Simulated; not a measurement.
Species: the actinium ion Ac2+. Configuration: [Rn] 7s1.

All-electron calculation, scalar-relativistic Kohn-Sham, LDA (Slater exchange, VWN5 correlation), spin-polarised, spherical densities, finite nucleus; open shells are filled with parallel spins first (spin-orbit coupling, left out, can overturn this in heavy ions); Fermi nuclear charge, rms radius 5.6697 fm. Program: a radial shooting solver on a logarithmic mesh with Libxc functionals.

Energy parts (Ry):
| part | energy |
|---|---|
| total | -51355.7207 |
| kinetic | 59531.6371 |
| electron-nucleus | -129201.2600 |
| Hartree | 19176.5802 |
| exchange-correlation | -862.6780 |

Orbitals (lengths in bohr, moments of r in powers of bohr):
orbital  occ.  eigenvalue (Ry)       <r^4>
1s up       1        -7858.750   2.339e-07
1s down     1        -7858.749   2.339e-07
2s up       1        -1451.939  0.00003254
2s down     1        -1451.938  0.00003254
2p up       3        -1220.750  0.00002866
2p down     3        -1220.750  0.00002866
3s up       1        -362.8560    0.001152
3s down     1        -362.8556    0.001152
3p up       3        -298.0785    0.001341
3p down     3        -298.0781    0.001341
3d up       5        -238.6994    0.001032
3d down     5        -238.6990    0.001032
4s up       1        -90.87897     0.02381
4s down     1        -90.87831     0.02381
4p up       3        -69.67478     0.03263
4p down     3        -69.67406     0.03263
4d up       5        -47.28680     0.04167
4d down     5        -47.28601     0.04167
4f up       7        -23.18283     0.05186
4f down     7        -23.18203     0.05186
5s up       1        -20.34658      0.4570
5s down     1        -20.34503      0.4569
5p up       3        -13.92095      0.7587
5p down     3        -13.91901      0.7585
5d up       5         -6.94214       1.686
5d down     5         -6.93933       1.685
6s up       1         -4.03194       11.44
6s down     1         -4.02609       11.35
6p up       3         -2.50618       26.63
6p down     3         -2.49430       25.91
6d up       0         -1.08473       144.3
6d down     0         -1.04796       139.7
7s up       1         -1.12052       309.2
7s down     0         -1.06886       319.5
7p up       0         -0.78155       718.4
7p down     0         -0.73779       793.4

The highest occupied level is 7s up at -15.245 eV. The density falls to 0.001 e/bohr^3 at r = 4.52 bohr. Summed over all electrons, <r^2> = 67.54 bohr^2, which gives a Langevin (diamagnetic) susceptibility term of -53.5 x 10^-6 cm^3/mol. The spin density at the nucleus is 172.6 e/bohr^3 (1s 0.5, 2s 0.1, 3s 0.0, 4s 0.0, 5s -0.2, 6s -1.8, 7s 174.0).

Timing: the calculation behind this took 12 s of wall time on one thread (processor not recorded).
